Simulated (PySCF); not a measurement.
Geometries of 2 isomers of C7H6BrN, from PySCF, PBE0-D3(BJ)/def2-SVP geometry optimisation, gas phase. One conformer each, no zero-point energy, no frequencies.

Question: Which isomer lies lower at this level?
A.
```xyz
15
angstrom
N      4.009   -0.446    0.122
C      3.147    0.448    0.382
C      1.679    0.406    0.203
C      1.015   -0.715   -0.312
C     -0.364   -0.721   -0.468
C     -1.099    0.411   -0.106
Br    -2.970    0.411   -0.317
C     -0.463    1.539    0.409
C      0.920    1.527    0.559
H      3.566   -1.288   -0.261
H      3.523    1.399    0.800
H      1.583   -1.605   -0.598
H     -0.876   -1.598   -0.870
H     -1.048    2.417    0.688
H      1.425    2.410    0.962
```
B.
```xyz
15
angstrom
C      2.867   -0.266    0.043
N      1.962    0.273    0.746
C      0.618    0.164    0.374
C      0.051   -1.033   -0.087
C     -1.298   -1.095   -0.422
C     -2.088    0.047   -0.306
Br    -3.916   -0.030   -0.764
C     -1.544    1.245    0.162
C     -0.202    1.292    0.517
H      2.671   -0.796   -0.909
H      3.912   -0.203    0.376
H      0.666   -1.933   -0.153
H     -1.739   -2.032   -0.768
H     -2.175    2.130    0.259
H      0.240    2.213    0.903
```

Answer: A. That is `[H]/N=C\c1ccc(Br)cc1`, 6.0 kcal/mol below the other.

```tsv
SMILES	atoms numbered as above	E (Eh)	relative (kcal/mol)	relative (kJ/mol)	dipole (D)
[H]/N=C\c1ccc(Br)cc1	[H]/[N:1]=[CH:2]\[c:3]1[cH:4][cH:5][c:6]([Br:7])[cH:8][cH:9]1	-2898.03582	0.0	0.0	1.37
C=Nc1ccc(Br)cc1	[CH2:1]=[N:2][c:3]1[cH:4][cH:5][c:6]([Br:7])[cH:8][cH:9]1	-2898.02620	6.0	25.2	2.02
```

As drawn, the lower has an N–H bond, which the higher lacks.

Run times: of two timed runs behind this (PBE0-D3(BJ)/def2-SVP geometry optimisation; inputs of 15 atoms), the shorter took 89 s of wall time and the longer 2.7 min, on one thread of Intel Xeon 6975P-C (where recorded). Some hosts were shared with other jobs.
